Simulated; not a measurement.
A set of 12 reactions (substitution), with CCSD(T)/CBS values in kJ/mol:

```csv
reaction,ΔE
`OC(O)[SiH3]` + `O[SiH3]` → `OC(O)O[SiH3]` + SiH₄,-3.5
`C=N/C(O)=C/F` + NH₃ → `N/C(O)=C\F` + `C=N`,10.2
`O[SiH2]CBr` + HCl → `ClCBr` + `O[SiH3]`,81.4
`C[O][GeH]([OH])[F]` + `[OH][Al]([F])[Br]` → `C[O][Al]([F])[Br]` + `[OH][GeH]([OH])[F]`,3.5
`OC1N[SiH2]1` + NH₃ → `NC1N[SiH2]1` + H₂O,-20.0
`[SiH3]C[CH2][GaH2]` + CH₃OH → `CO[CH2][GaH2]` + `C[SiH3]`,45.3
`NC1N[SiH2]1` + H–F → `FC1N[SiH2]1` + NH₃,13.3
`CO[SiH2][SiH2]Cl` + `[NH2][In]([F])[F]` → `C[NH][In]([F])[F]` + `O[SiH2][SiH2]Cl`,-10.2
`C[NH][Ga]([SH])[Cl]` + `CC(=N)O` → `C/N=C(\C)O` + `[NH2][Ga]([SH])[Cl]`,-8.5
`[CH3][Mg][F]` + `CO[SiH2]S` → `CO[SiH2]SC` + `[F][MgH]`,38.8
`CC1=NCO1` + `[CH3][Ga]([F])[SH]` → `C[S][Ga]([CH3])[F]` + `C1=NCO1`,58.0
`N/C=[CH]/[AlH][F]` + H₂S → `N/C=C\S` + `[F][AlH2]`,67.6
```

Isolated molecules relaxed with PBE0-D4/def2-TZVP; ΔE leaves out vibrations. CCSD(T)/CBS is the MP2 limit (def2-TZVPP, def2-QZVPP) plus CCSD(T) − MP2 in def2-TZVPP, frozen cores. This one scheme is used for every species. Double bonds are as drawn, so ΔE can hold a change between cis and trans. Functionals use def2-TZVPP. def2 core potentials past Kr. For Br, Ga, Ge, In, Mg outer-core shells are correlated without core-valence functions, which leaves a few kJ/mol of doubt a bond. Scalar relativity is left out up to krypton. One conformer a species, not always the lowest.

Q: Give the mean, mean absolute and largest difference (level minus CCSD(T)/CBS, kJ/mol) for: PBE-D4, r2SCAN-D4, PBE0-D4, ωB97M-V, B2PLYP, r2SCAN, PBE0, HF/def2-TZVPP, MP2/def2-TZVPP, SCS-MP2/def2-TZVPP, CCSD/def2-TZVPP, SCS-MP2/def2-QZVPP, HF/CBS(def2), CCSD/CBS(def2). (Estimate.)

A: the program gave:
```tsv
level	mean	mean absolute	largest
PBE-D4	-1.9	3.9	-10.5
r2SCAN-D4	-1.2	4.9	-14.1
PBE0-D4	-1.6	2.9	-7.1
ωB97M-V	-2.0	4.2	-11.7
B2PLYP	-2.0	4.6	-15.0
r2SCAN	-1.3	5.1	-15.1
PBE0	-1.9	3.7	-10.3
HF/def2-TZVPP	-5.5	12.1	-31.9
MP2/def2-TZVPP	0.5	1.6	5.5
SCS-MP2/def2-TZVPP	-1.4	2.3	-7.1
CCSD/def2-TZVPP	-0.7	3.5	-7.5
SCS-MP2/def2-QZVPP	-1.2	1.4	-5.2
HF/CBS(def2)	-5.5	12.0	-32.2
CCSD/CBS(def2)	-0.3	1.4	-3.8
```

The largest T1 diagnostic in the set is 0.016, for `[NH2][In]([F])[F]` (customary mark 0.02).

CCSD(T)/CBS is a level of theory with its own doubt, and the functionals carry their triple-zeta basis error, so these figures describe this set and don't rank the functionals.

Wall-clock times of runs on species here (2 to 13 atoms): PBE-D4/def2-TZVPP single point (44 runs), 0.2 to 11 s each on 2 to 4 threads, plus one NVIDIA H100 GPU for one of the runs; B97M-V/def2-TZVPP single point (41 runs), 0.45 to 20 s each on 2 to 4 threads, plus one NVIDIA H100 GPU for one of the runs; MP2/def2-QZVPP single point (30 runs), 4.3 to 65 s each on 2 to 4 threads, plus one NVIDIA H100 GPU for 2 of the runs; PBE0-D4/def2-TZVP vibrational analysis (41 runs), 0.8 s to 6.8 min each on 2 to 4 threads, plus one NVIDIA H100 GPU for 2 of the runs. They ran on various AMD EPYC, Arm Neoverse and Intel Xeon processors (where recorded). Some hosts and some GPUs were shared, so the times are rough. The program was a development build.
